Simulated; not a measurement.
Results of a calculation; reference values are marked as such.
The uranium ion U13+, 79 electrons, occupied as [Xe] 4f14 5d10 6s1 (the NIST ground configuration). Code: a radial shooting solver on a logarithmic mesh with Libxc functionals. Model: non-relativistic Kohn-Sham, LDA (Slater exchange, Perdew-Wang correlation), spin-unpolarised, spherical densities, point nucleus; relativity is left out, which matters for an element this heavy.

Radial electron density D(r) = 4 pi r^2 rho(r):

r (bohr)   D(r) (e/bohr)
0.0007295          3.283
0.0009653          5.503
0.001287           9.226
0.001703           14.96
0.002272           23.98
0.00303            37.12
0.004009           54.32
0.005348           75.73
0.007132           97.64
0.009437           113.8
0.01259            119.4
0.01665            114.5
0.02221            111.0
0.02963            126.4
0.0392             156.6
0.05228            171.0
0.06973            153.9
0.09226            148.3
0.1231             165.6
0.1628             142.4
0.2172             107.8
0.2896             122.0
0.3832             97.27
0.5111             46.16
0.6763             36.82
0.902              26.18
1.203              8.711
1.592              1.846
2.123             0.2394
2.832           0.009448

D(r) has 4 maxima, at r = 0.0124, 0.0506, 0.127, 0.304 bohr, and minima at 0.0210, 0.0838, 0.222 bohr, inside which lie 1.91, 11.41, 30.91 electrons.

The run behind this took 0.14 s (wall time) on one thread (processor not recorded).
